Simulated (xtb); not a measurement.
C$_{4}$H$_{13}$N$_{2}$Si, charge +1, singlet, from a rough starting geometry (a state made from the parent by changing its charge); GFN2-xTB run with xtb.

The xtb input:
```
$ xtb mol.xyz --gfn 2 --chrg 1 --opt vtight --json

# file mol.xyz
20

C      1.63968654    -1.16346253     0.78283952
N      1.45890580     0.19894144    -0.04395670
C      2.74259522     0.45840088    -0.73742219
Si     0.03336442     1.01249759    -0.21870995
N     -1.44763030     0.32590736    -0.12993679
C     -1.75112983    -1.12178902    -0.24874717
C     -2.61669943     1.09505617     0.34628418
H      0.73937016    -1.31385428     1.26960961
H      2.03247313    -1.98939366     0.20647203
H      2.39635050    -0.86133488     1.49873167
H      3.02475764    -0.29653443    -1.42595681
H      2.55446265     1.43821601    -1.22721705
H      3.52119606     0.65431818     0.04361876
H      0.12294144     2.39771361    -0.56392457
H     -2.56095592    -1.25517375    -1.02673791
H     -0.84919519    -1.65897480    -0.63061989
H     -2.09231825    -1.53439030     0.73109257
H     -2.36444356     2.11242650     0.41251767
H     -2.95547583     0.68240657     1.28592247
H     -3.44142468     0.95646664    -0.36248418
```

Problem. Predict the main parts of the log of this xtb run.

Solution. 
```
   ID    Z sym.   atoms
    1    6 C      1, 3, 6, 7
    2    7 N      2, 5
    3   14 Si     4
    4    1 H      8-20

           -------------------------------------------------
          |                Calculation Setup                |
           -------------------------------------------------

           -------------------------------------------------
          |                 G F N 2 - x T B                 |
           -------------------------------------------------

          ...................................................
          :                      SETUP                      :
          :.................................................:
          :  # basis functions                  47          :
          :  # atomic orbitals                  46          :
          :  # shells                           28          :
          :  # electrons                        42          :
          :  max. iterations                   250          :
          :  Hamiltonian                  GFN2-xTB          :
          :  restarted?                      false          :
          :  GBSA solvation                  false          :
          :  PC potential                    false          :
          :  electronic temp.          300.0000000     K    :
          :  accuracy                    1.0000000          :
          :  -> integral cutoff          0.2500000E+02      :
          :  -> integral neglect         0.1000000E-07      :
          :  -> SCF convergence          0.1000000E-05 Eh   :
          :  -> wf. convergence          0.1000000E-03 e    :
          :  Broyden damping             0.4000000          :
          :  net charge                          1          :
          :  unpaired electrons                  0          :
          ...................................................

 iter      E             dE          RMSdq      gap      omega  full diag
   1    -22.6231544 -0.226232E+02  0.466E+00    4.29       0.0  T
   2    -22.6796887 -0.565343E-01  0.357E+00    3.67       1.0  T
   3    -22.6799460 -0.257303E-03  0.152E+00    3.93       1.0  T
   4    -22.6785006  0.144543E-02  0.729E-01    3.36       1.0  T
   5    -22.6847732 -0.627261E-02  0.359E-01    3.76       1.0  T
   6    -22.6850957 -0.322430E-03  0.145E-01    3.70       1.0  T
   7    -22.6850950  0.692793E-06  0.617E-02    3.71       1.0  T
   8    -22.6851114 -0.164779E-04  0.154E-02    3.73       1.5  T
[...]
 * total energy  :   -22.4004986 Eh     change       -0.1349889E-04 Eh
 * total energy  :   -22.4005141 Eh     change       -0.1550400E-04 Eh
 * total energy  :   -22.4005208 Eh     change       -0.6764546E-05 Eh
 * total energy  :   -22.4005264 Eh     change       -0.5542768E-05 Eh
 * total energy  :   -22.4005283 Eh     change       -0.1898677E-05 Eh
 * total energy  :   -22.4005297 Eh     change       -0.1393831E-05 Eh
 * total energy  :   -22.4005304 Eh     change       -0.6918449E-06 Eh
 * total energy  :   -22.4005307 Eh     change       -0.3021283E-06 Eh
 * total energy  :   -22.4005308 Eh     change       -0.1895676E-06 Eh
 * total energy  :   -22.4005310 Eh     change       -0.1802988E-06 Eh
 * total energy  :   -22.4005312 Eh     change       -0.1282482E-06 Eh
 * total energy  :   -22.4005312 Eh     change       -0.3882774E-07 Eh
   *** GEOMETRY OPTIMIZATION CONVERGED AFTER 18 ITERATIONS ***
         :: total energy             -22.400531197487 Eh    ::
[...]
     #   Z sym  total        # sym  WBO       # sym  WBO       # sym  WBO
 ---------------------------------------------------------------------------
     1   6 C    3.952 --     2 N    0.996     8 H    0.979     9 H    0.972
                            10 H    0.969
     2   7 N    3.510 --     4 Si   1.369     3 C    0.999     1 C    0.996
     3   6 C    3.953 --     2 N    0.999    12 H    0.983    13 H    0.972
                            11 H    0.970
     4  14 Si   3.776 --     5 N    1.369     2 N    1.369    14 H    0.861
     5   7 N    3.510 --     4 Si   1.369     7 C    0.999     6 C    0.995
     6   6 C    3.952 --     5 N    0.995    16 H    0.979    17 H    0.972
                            15 H    0.969
     7   6 C    3.953 --     5 N    0.999    18 H    0.983    20 H    0.972
                            19 H    0.970
     8   1 H    0.994 --     1 C    0.979
     9   1 H    0.994 --     1 C    0.972
    10   1 H    0.992 --     1 C    0.969
    11   1 H    0.993 --     3 C    0.970
    12   1 H    0.996 --     3 C    0.983
    13   1 H    0.992 --     3 C    0.972
    14   1 H    0.998 --     4 Si   0.861
    15   1 H    0.992 --     6 C    0.969
    16   1 H    0.994 --     6 C    0.979
    17   1 H    0.994 --     6 C    0.972
    18   1 H    0.996 --     7 C    0.983
    19   1 H    0.993 --     7 C    0.970
    20   1 H    0.992 --     7 C    0.972
 ---------------------------------------------------------------------------

Topologies differ in total number of bonds
Writing topology from bond orders to xtbtopo.mol

molecular dipole:
                 x           y           z       tot (Debye)
 q only:        0.056       0.690      -0.165
   full:        0.069       0.917      -0.219       2.404
molecular quadrupole (traceless):
                xx          xy          yy          xz          yz          zz
 q only:        9.573      -0.830      -1.290      -1.055      -1.693      -8.283
  q+dip:        8.626      -0.609      -0.432      -0.609      -1.917      -8.193
   full:        8.203      -0.820      -0.782      -1.478      -1.579      -7.421

optimized geometry written to: xtbopt.xyz

           -------------------------------------------------
          | TOTAL ENERGY              -22.400531197487 Eh   |
          | GRADIENT NORM               0.000090691073 Eh/α |
          | HOMO-LUMO GAP               3.365733622244 eV   |
           -------------------------------------------------
```
